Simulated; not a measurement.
The numbers below are computed, except where a source is named.
Po59+, 25 electrons, occupied as [Ar] 3d7 (the NIST ground configuration). Code: a radial shooting solver on a logarithmic mesh with Libxc functionals. Model: non-relativistic Kohn-Sham, LB94 model potential, spin-polarised, spherical densities, point nucleus; open shells are filled with parallel spins first (spin-orbit coupling, left out, can overturn this in heavy ions); relativity is left out, which matters for an element this heavy.

Radial electron density D(r) = 4 pi r^2 rho(r):

r (bohr)   D(r) (e/bohr)   spin D(r)
0.0007593          2.709  -0.0000137
0.0009576          4.168  -0.0000210
0.001217           6.448  -0.0000324
0.001547           9.858  -0.0000495
0.001967           14.85  -0.0000742
0.002481           21.67   -0.000107
0.003154           31.28   -0.000152
0.004009           43.81   -0.000202
0.005056           58.52   -0.000235
0.006428           75.33   -0.000175
0.008171           91.43    0.000258
0.01039            103.4     0.00202
0.0131             108.0     0.00801
0.01665            105.2      0.0287
0.02117            99.53      0.0954
0.0267             100.1       0.285
0.03394            113.8       0.821
0.04315            135.1        2.15
0.05485            144.5        4.96
0.06917            129.9        9.68
0.08794            105.4        16.1
0.1118             99.83        21.2
0.141              107.1        21.1
0.1792             91.27        14.9
0.2278             48.11        6.70
0.2896             13.58        1.72
0.3653             1.919       0.234
0.4643           0.09890      0.0122
0.5903          0.001544    0.000202

D(r) has 3 maxima, at r = 0.0134, 0.0536, 0.143 bohr, and minima at 0.0237, 0.104 bohr, inside which lie 1.96, 11.63 electrons.

Cost: the run behind this took 0.08 s of wall time on one thread (processor not recorded).
